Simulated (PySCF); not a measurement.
The numbers below are computed, except where a source is named.
## CH7GeOSi

The system: CH7GeOSi, a small molecule (built as: Ge site whose three back bonds go to OSiH3, CH3, H); neutral, doublet. The structure, one conformer, was relaxed in the gas phase by PBE0-D3(BJ)/def2-SVP. No frequency run checks that it is a minimum.

SMILES: [CH3][GeH][O][SiH3]

```
atom   x (Å)   y (Å)   z (Å)
 Ge1   0.850   0.976   0.718
  O2  -0.760   0.222   0.930
 Si3  -2.073  -0.150  -0.007
  C4   1.857  -0.137  -0.544
  H5   1.467   0.940   2.144
  H6  -2.730  -1.369   0.548
  H7  -3.060   0.973  -0.016
  H8  -1.666  -0.424  -1.424
  H9   1.869  -1.173  -0.171
 H10   2.890   0.231  -0.628
 H11   1.388  -0.119  -1.538
```

EPR values by unrestricted B3LYP, IGLO-III on C O Si, def2-TZVP-core on Ge, pcH-1 on H (-core: s and p functions uncontracted, three tight s functions added).

(1) Predict g and the largest hyperfine couplings. Where does the spin sit?

(2) How do the isotropic couplings move with BHandHLYP?

## Answers

(1) g = 1.9938, 2.0021, 2.0145. The spin sits on Ge1 (76 %, bonded to 1 C + 1 O + 1 H) by Mulliken populations.
```csv
atom,isotope,isotropic (MHz),"dipolar, principal values (MHz)"
Ge1,73Ge,-250.8,"-58.9, 28.9, 30.0"
H5,1H,162.9,"-6.1, 0.8, 5.3"
C4,13C,59.2,"-9.0, -8.3, 17.3"
H9,1H,48.9,"-5.7, 0.8, 4.9"
O2,17O,-17.7,"-33.2, 16.4, 16.8"
H10,1H,-6.1,"-5.5, -1.5, 7.0"
```

(2) Ge1 -250.8 to -268.7 MHz, H5 162.9 to 161.5 MHz, C4 59.2 to 61.7 MHz, H9 48.9 to 47.1 MHz.

Hyperfine couplings lack scalar relativity, which matters from Cu on.

Two timed runs behind this (inputs of 11 atoms) took 2.2 min of wall time each, on one thread of Arm Neoverse V1. The hosts were shared, so the times are rough.
